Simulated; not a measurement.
Polarisability of the mendelevium ion Md+, [Rn] 5f13 7s1, at imaginary frequency. Calculated with a radial shooting solver on a logarithmic mesh with Libxc functionals: non-relativistic Kohn-Sham, LDA (Slater exchange, Perdew-Wang correlation), spin-polarised, spherical densities, point nucleus; open shells are filled with parallel spins first (spin-orbit coupling, left out, can overturn this in heavy ions); relativity is left out, which matters for an element this heavy. Response by self-consistent Sternheimer equations with the Hartree and adiabatic LDA kernel.

w (hartree),alpha1(iw) (bohr^3)
0.00266,100.0
0.0143,98.38
0.0360,90.30
0.0697,71.79
0.118,48.55
0.186,30.21
0.280,19.09
0.413,12.84
0.605,9.066
0.892,6.395
1.35,4.262
2.12,2.566
3.59,1.326
6.94,0.5211
17.5,0.1190

Static values: alpha1 = 100.1 bohr^3 (14.83 angstrom^3; uncoupled 135.0). C6 = 944.8, triple-dipole C9 = 64760 atomic units. One-pole (London) frequency 4 C6 / (3 alpha1^2) = 0.126 hartree, against 0.310 for minus the highest occupied eigenvalue. The dipole shielding factor is 0.990, as the force sum rule N/Z = 0.990 demands.

Run time: the calculation behind this took 4.4 s of wall time on one thread (processor not recorded).
